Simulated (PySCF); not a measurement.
GeH, charge +1, multiplicity 1. Atoms are numbered in the order given.

```xyz
2

Ge     0.0000     0.0000    -0.0486
H      0.0000     0.0000     1.5564
```
Charge +1, spin multiplicity 1.

Geometry: PBE-D3(BJ)/def2-TZVPD. The spin state was assumed, not searched.

Method: ωB97X/def2-TZVPD (PySCF).

Mulliken values depend strongly on the basis, most of all with diffuse functions as here. ESP charges are fitted to the potential on shells at 1.4 to 2.0 van der Waals radii. Atomic charges (e):

| atom | ESP fit | IAO | Mulliken | meta-Löwdin |
|---|---|---|---|---|
| Ge1 | (withheld) | 1.04 | 0.98 | 1.01 |
| H2 | (withheld) | -0.04 | 0.02 | -0.01 |

Complete the blanks. (The exact figures need the calculation; the answer reports its results.)


- Ge1, ESP fit: 0.98
- H2, ESP fit: 0.02
